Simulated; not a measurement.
Results of a calculation; reference values are marked as such.
Question: Coulomb parameter of the 3d shell of the chromium ion Cr+ in the model configuration [Ar] 3d3.5 4s1.5, as a second difference U = [E(n + 0.5) + E(n - 0.5) - 2 E(n)] / (0.5)^2 with all orbitals relaxed. "Bare": the charge of the atom changes with n. "Screened": the 4s shell takes up the change at fixed total charge, which measures U(3d,3d) + U(4s,4s) - 2 U(3d,4s). Level of theory: scalar-relativistic Kohn-Sham, r2SCAN, spin-unpolarised, spherical densities, finite nucleus; meta-GGA in the generalised Kohn-Sham scheme; Fermi nuclear charge, rms radius 3.6452 fm (a radial shooting solver on a logarithmic mesh with Libxc functionals). Estimate both.

Answer: U(bare) = 13.813 eV, U(screened by 4s) = 3.200 eV, against the Slater integral F0(3d,3d) = 20.825 eV with frozen orbitals.

Timing: 5 timed runs behind this took 0.13 to 0.14 s of wall time each (median 0.13 s), on one thread (processor not recorded).
